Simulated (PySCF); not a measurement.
The PySCF input for the ketenyl radical, HCCO, with its C–H bond stretched far beyond equilibrium:
```python
from pyscf import gto, scf, dft

mol = gto.Mole()
mol.atom = '''
    C     0.02096193   -0.29118014   -1.19660672
    C     0.00440730    0.00402097    0.01711055
    H     0.15969927   -0.68905878   -2.81794754
    O    -0.03248602    0.28285117    1.16086522
'''
mol.basis = '3-21g'
mol.spin = 1
mol.verbose = 4
mol.build()

mf = dft.UKS(mol)
mf.xc = 'b3lyp'
mf.kernel()
mf.analyze()
```

**Question.** What does this run give for the total energy, <S^2>, HOMO energy, dipole moment?

**Answer.** 
The total energy is -150.9774 Eh, the <S^2> is 0.776 and the HOMO energy comes out as -6.36 eV. The dipole moment is 2.62 D.

These values belong to the state on which the SCF converged, which isn't shown to be the lowest.
